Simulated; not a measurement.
ClH4N2Y, SMILES `[NH2][Y]([NH2])[Cl]`. The species carries charge 0 and has multiplicity 1. Y takes the def2 core potential.

Z-matrix (Å, degrees):
```
Y
N 1 2.128
Cl 1 2.493 2 122.1
N 1 2.128 2 115.9 3 -179.8
H 1 2.855 2 16.5 3 0.1
H 1 2.853 2 16.5 3 -179.9
H 1 2.855 2 132.3 3 -179.8
H 1 2.853 2 99.3 3 -179.8
```

Question: List the harmonic frequencies (cm⁻¹, unscaled) at PBE0-D4/def2-TZVP. (Best estimate.)

Answer: The calculation gave: 55, 90, 119, 295, 312, 329, 385, 459, 526, 536, 574, 581, 1550, 1554, 3530, 3531, 3615, 3615.

Question: Is this a minimum?

Answer: Yes, all 18 modes are real.

Question: Give the ideal-gas thermochemistry at 298.15 K and 1 bar (rigid rotor, harmonic oscillator; point group C2v, symmetry number 2).

Answer: Zero-point energy 129.5 kJ/mol; H(298) − E = 152.1 kJ/mol; entropy 363.1 J/(mol·K), of which translation 171.9, rotation 109.9, vibration 81.3; G(298) − E = 43.9 kJ/mol. Modes under 100 cm⁻¹ are hindered rotations or soft bends, so the harmonic entropy is rough.

Question: And at 400, 500, 600, 800 and 1000 K?

Answer: 
| T (K) | H − E (kJ/mol) | S (J/mol/K) | G − E (kJ/mol) |
| --- | --- | --- | --- |
| 400 | 163.9 | 396.9 | 5.1 |
| 500 | 176.3 | 424.6 | -36.0 |
| 600 | 189.3 | 448.2 | -79.7 |
| 800 | 216.6 | 487.4 | -173.4 |
| 1000 | 245.3 | 519.4 | -274.1 |

Wall-clock times of runs on this molecule (8 atoms): PBE0-D4/def2-TZVP relaxation, 18 s; PBE0-D4/def2-TZVP vibrational analysis, 74 s. They ran on 4 threads of Arm Neoverse V1. The hosts were shared, and the program was a development build.
